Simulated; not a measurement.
Spin polarisation of the 5f13 shell in Md. Start: [Rn] 5f(up 6.5, down 6.5) 7s2; electrons of 5f are moved from spin down to spin up, other shells keep equal spins. All-electron calculation, scalar-relativistic Kohn-Sham, PBE, spin-polarised, spherical densities, point nucleus. Program: a radial shooting solver on a logarithmic mesh with Libxc functionals.

[
 {"moment (Bohr magnetons)": "0", "E - E(0) (eV)": "0.000", "e(5f up) (eV)": "-5.386", "e(5f down) (eV)": "-5.386", "7s down minus up (eV)": "0.000"},
 {"moment (Bohr magnetons)": "0.25", "E - E(0) (eV)": "-0.009", "e(5f up) (eV)": "-5.457", "e(5f down) (eV)": "-5.314", "7s down minus up (eV)": "0.010"},
 {"moment (Bohr magnetons)": "0.5", "E - E(0) (eV)": "-0.036", "e(5f up) (eV)": "-5.528", "e(5f down) (eV)": "-5.241", "7s down minus up (eV)": "0.020"},
 {"moment (Bohr magnetons)": "0.75", "E - E(0) (eV)": "-0.081", "e(5f up) (eV)": "-5.597", "e(5f down) (eV)": "-5.166", "7s down minus up (eV)": "0.029"},
 {"moment (Bohr magnetons)": "1", "E - E(0) (eV)": "-0.144", "e(5f up) (eV)": "-5.666", "e(5f down) (eV)": "-5.091", "7s down minus up (eV)": "0.039"}
]

At moment 1 the spin-polarisation energy is -0.144 eV and the 5f exchange splitting 0.575 eV, that is 0.575 eV per Bohr magneton; E = -I m^2/4 would give I = 0.575 eV.

Run times: 5 timed runs behind this needed 0.32 to 0.33 s of wall time each (median 0.32 s), on one thread (processor not recorded).
